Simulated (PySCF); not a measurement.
## Electron correlation in In⁻ (indium, charge -1)

[Kr] 4d10 5s2 5p2, high-spin 3P determinant. All numbers are calculated (PySCF 2.14, no relativity, point nucleus, in dyall-av2z (22s16p12d, 130 functions)). Frozen: [Kr] 4d10; 4 electrons correlated; the 62 highest virtual orbitals of each spin left out.

```tsv
level	correlation energy (mhartree)
CCSD	-50.48
(T)	-1.52
CCSD(T)	-52.00
```

Diagnostics: T1 = 0.015, D1 = 0.0385, largest double amplitude 0.097.

Is a single reference adequate?

Mostly. T1 lies below 0.03, but a double amplitude of this size points to a near-degeneracy that CCSD handles and MP2 describes poorly.
